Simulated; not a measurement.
# Ligand exchange: CBrCl2F + Mg(CH3)Br → C2H3Cl2F + MgBr2

Species: CBrCl2F (bromodichlorofluoromethane) `FC(Cl)(Cl)Br`, singlet; Mg(CH3)Br, singlet; C2H3Cl2F (1,1-dichloro-1-fluoroethane) `CC(F)(Cl)Cl`, singlet; MgBr2 `[Br][Mg][Br]`, singlet. The partners trade Br for CH3: C–Br and Mg–CH3 bonds give way to C–CH3 and Mg–Br.

Shapes, held fixed at every level: PBE0-D4/def2-TZVP. Programs: an electronic-structure code. The zero-point and thermal change to 298 K, harmonic and unscaled (PBE0-D4/def2-TZVP), is +11.3 kJ/mol.

Question: Estimate ΔH(298 K) of this reaction.

Answer: The highest level, CCSD(T)/def2-TZVPP, gives ΔH(298 K) = -268.4 kJ/mol; the levels span -302.6 to -248.3. The column of differences is taken from that level and isn't an error. No measured value is set beside it here. Relativity is left out for Br unless named. Correlated rows may include outer-core shells of Br, Mg, which these sets cover unevenly. Core time is wall time times threads, on shared x86 and Arm servers, and rough.

```tsv
level	kind	ΔH(298 K) (kJ/mol)	less CCSD(T)/def2-TZVPP	core time (sum over the molecules)
SPW92/def2-TZVPP	LDA	-248.3	+20.1	11 s
BHLYP-D4/def2-TZVPP	global hybrid	-286.7	-18.3	26 s
PBE0-D4/def2-TZVPP	global hybrid	-267.7	+0.7	23 s
B2PLYP/def2-TZVPP	double hybrid	-268.4	0.0	40 s
MP2/def2-SVP	perturbation theory	-297.5	-29.1	–
CCSD(T)/def2-SVP	coupled cluster or CI	-296.9	-28.5	30 s
CCSD/def2-SVP	coupled cluster or CI	-302.6	-34.2	–
CCSD(T)/def2-TZVPP	coupled cluster or CI	-268.4	0.0	7.4 min
```

Run times: 28 timed runs behind this (inputs of 3 to 8 atoms) took 0.4 s to 1.8 min of wall time each (median 1.9 s), on 2 to 4 threads of Arm Neoverse V1 or Intel Xeon 6975P-C (where recorded). Of these: PBE0-D4/def2-TZVPP single point (4 runs), 0.9 to 3.3 s each; PBE0-D4/def2-TZVP vibrational analysis (4 runs), 9.5 s to 1.8 min each. This isn't a like-for-like benchmark. Some hosts were shared, and the program was a development build.
